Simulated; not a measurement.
Consider the formal exchange of groups at the Se–C bond: `FC1([SeH])C=N1` + GeH₄ → `[GeH3][SeH]` + `FC1C=N1`.

Gas-phase electronic energies from the program, PBE0-D4/def2-TZVP geometries. CBS: MP2 limit from def2 TZ/QZ plus the TZ coupled-cluster correction, frozen cores. DFT in def2-TZVPP. For Ge, Se outer-core shells are correlated without core-valence functions, which leaves a few kJ/mol of doubt a bond. Scalar relativity is left out up to krypton. Each species was taken in one conformer, which may not be the lowest.

```
             level  ΔE (eV)
            B2PLYP    -1.11
            r2SCAN    -1.08
              PBE0    -1.13
           r2SCANh    -1.11
           r2SCAN0    -1.15
   CCSD/def2-TZVPP    -1.12
CCSD(T)/def2-TZVPP    -1.08
      HF/CBS(def2)    -1.28
```

(1) What does CCSD(T)/CBS give? (Best estimate.)

Largest T1 diagnostic among the species: 0.012.

Results:

(1) The calculation gave: -1.11 eV. The listed levels differ from it by 0.00, 0.03, -0.02, 0.00, -0.04, -0.01, 0.03, -0.17 eV.

The D4 term adds +0.04 eV with B3LYP and +0.02 eV with PBE0; it sums over pairs of atoms, weighted by their polarisabilities, and B3LYP, whose exchange is more repulsive, gets the larger term. In def2-TZVPP, CCSD(T) changes the Hartree–Fock value by +0.20 eV (the triples alone add +0.04 eV) and MP2 changes it by +0.20 eV.

B3LYP here is the variant with VWN-RPA as its local correlation; programs differ in this.

CCSD(T)/CBS has its own doubt, a few kJ/mol and more with outer-core shells, so smaller differences from it don't rank the levels.

Wall times of runs on species here (5 to 7 atoms): PBE0-D4/def2-TZVPP single point (4 runs), 0.7 to 2.5 s each; PBE0-D4/def2-TZVP relaxation (4 runs), 2.5 to 24 s each; CCSD(T)/def2-TZVPP single point (4 runs), 2.8 to 94 s each; PBE0-D4/def2-TZVP vibrational analysis (4 runs), 17 to 86 s each. They ran on 2 to 4 threads of Arm Neoverse N1 or Arm Neoverse V1 (where recorded). Some hosts were shared with other jobs. The program was a development build.
